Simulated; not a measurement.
Trial structure: CH10Si4 (intended: SMILES [SiH3][Si@@H]1C[SiH2][SiH2]1), all coordinates scaled by 0.85.

```xyz
15

Si     2.0010    -0.4417    -0.2709
Si     0.4683     0.1193     0.6961
C     -0.7439    -0.9050     0.5124
Si    -1.7450     0.0046    -0.3386
Si    -0.4976     1.4161    -0.2687
H      2.4921    -1.4511     0.2783
H      1.6648    -0.7224    -1.4414
H      2.8423     0.4823    -0.2868
H      0.6708     0.4289     1.8896
H     -1.1210    -1.1351     1.3453
H     -0.4787    -1.6670     0.0246
H     -2.7907     0.2642     0.2944
H     -1.8965    -0.4331    -1.4991
H      0.0131     1.6718    -1.3803
H     -0.8791     2.3682     0.4451
```
Charge 0, spin multiplicity 1.

Method: PBE/def2-TZVP, restricted as run.

After 17 energy evaluations the energy has fallen by 1620.7 kJ/mol and the intended bonds are there. Against the start: No longer counted as bonds: Si2–Si4 (2.45 → 2.88 Å). The end point (C1): minimum.

Final geometry:
Distances (Å): Si1–Si2 2.350, Si1–H6 1.499, Si1–H7 1.498, Si1–H8 1.497, Si2–C3 1.920, Si2–Si5 2.366, Si2–H9 1.503, C3–Si4 1.911, C3–H10 1.102, C3–H11 1.098, Si4–Si5 2.360, Si4–H12 1.500, Si4–H13 1.499, Si5–H14 1.496, Si5–H15 1.500; angles (°): Si2–Si1–H6 111.4, Si2–Si1–H7 110.4, Si2–Si1–H8 110.1, H6–Si1–H7 108.1, H6–Si1–H8 108.4, H7–Si1–H8 108.4, Si1–Si2–C3 112.5, Si1–Si2–Si5 111.8, Si1–Si2–H9 108.7, C3–Si2–Si5 89.5, C3–Si2–H9 114.2, Si5–Si2–H9 119.2, Si2–C3–Si4 97.5, Si2–C3–H10 108.4, Si2–C3–H11 116.7, Si4–C3–H10 109.1, Si4–C3–H11 116.4, H10–C3–H11 108.1, C3–Si4–Si5 89.9, C3–Si4–H12 115.4, C3–Si4–H13 110.3, Si5–Si4–H12 121.3, Si5–Si4–H13 110.6, H12–Si4–H13 108.2, Si2–Si5–Si4 75.1, Si2–Si5–H14 121.0, Si2–Si5–H15 113.2, Si4–Si5–H14 121.3, Si4–Si5–H15 113.4, H14–Si5–H15 109.3.

Another start of this set ends 35.12 kJ/mol lower at this level (C[SiH]1[SiH2][SiH2][SiH2]1; Cs). Bonds are judged by distance (1.2 times the sum of covalent radii, 1.32 for bridging hydrogen, 1.5 where pieces are held stiffly; atoms across a flat four-ring of two O, N, S or halogen bridges, and doubly bridged s-block atoms, are not joined).
